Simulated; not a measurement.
Results of a calculation; reference values are marked as such.
Species: the americium ion Am24+. Configuration: [Xe] 4f14 5d3.

Code: a radial shooting solver on a logarithmic mesh with Libxc functionals. Model: Dirac Kohn-Sham, PBE, spin-unpolarised, spherical densities, point nucleus; open shells are shared between the two j in proportion to 2j + 1.

Energy parts (eV):
| part | energy |
|---|---|
| total | -824633.30 |
| kinetic | 1032989.43 |
| electron-nucleus | -2106947.30 |
| Hartree | 262521.58 |
| exchange-correlation | -13197.00 |

Orbitals (lengths in bohr, moments of r in powers of bohr; <r^-3> diverges for s and p1/2):
orbital,occ.,eigenvalue (eV),<r^2>,<r>,<1/r>,<r^-3>,small-component weight
1s1/2,2,-125936.6,0.0002382,0.01299,130.7,-,1.38e-01
2s1/2,2,-24292.61,0.003491,0.05371,33.25,-,3.27e-02
2p1/2,2,-23460.74,0.002390,0.04332,33.10,-,3.28e-02
2p3/2,4,-18961.04,0.003552,0.05397,23.66,39740,2.73e-02
3s1/2,2,-6631.337,0.02259,0.1400,12.05,-,1.13e-02
3p1/2,2,-6255.447,0.02024,0.1313,11.93,-,1.12e-02
3p3/2,4,-5208.150,0.02631,0.1504,9.425,10010,9.62e-03
3d3/2,4,-4625.037,0.01965,0.1294,9.329,1789,9.51e-03
3d5/2,6,-4416.492,0.02125,0.1350,8.842,1350,9.12e-03
4s1/2,2,-2142.883,0.1034,0.3025,5.184,-,4.17e-03
4p1/2,2,-1972.069,0.1027,0.3002,5.067,-,4.07e-03
4p3/2,4,-1691.861,0.1287,0.3367,4.211,2721,3.46e-03
4d3/2,4,-1423.473,0.1264,0.3313,4.039,461.1,3.25e-03
4d5/2,6,-1372.158,0.1343,0.3420,3.870,338.7,3.11e-03
4f5/2,6,-1019.418,0.1233,0.3257,3.628,86.27,2.78e-03
4f7/2,8,-1005.458,0.1269,0.3307,3.565,80.47,2.72e-03
5s1/2,2,-892.3710,0.4023,0.6008,2.432,-,1.52e-03
5p1/2,2,-821.3776,0.4243,0.6159,2.338,-,1.44e-03
5p3/2,4,-741.7094,0.5107,0.6763,2.042,793.1,1.26e-03
5d3/2,1.2,-633.0816,0.5710,0.7128,1.893,126.0,1.13e-03
5d5/2,1.8,-619.1197,0.5975,0.7294,1.838,93.38,1.09e-03
6s1/2,0,-486.4430,1.213,1.046,1.364,-,7.16e-04
6p1/2,0,-454.4720,1.300,1.081,1.312,-,6.81e-04
6p3/2,0,-422.5895,1.498,1.161,1.189,325.1,6.20e-04

The highest occupied level is 5d5/2 at -619.12 eV. For comparison, the ionisation energy in NIST's Atomic Spectra Database is 646 eV (theoretical). In exact Kohn-Sham theory the highest level is minus the ionisation energy; the functional's error, spin-orbit coupling or QED terms that a run lacks, the filling of open shells and the uncertainty of a tabulated value can all part the two.

Beside tabulated values, note that spin-unpolarised runs miss the spin-polarisation part of the exchange energy of open shells.

The run behind this needed 0.19 s of wall time on one thread (processor not recorded).
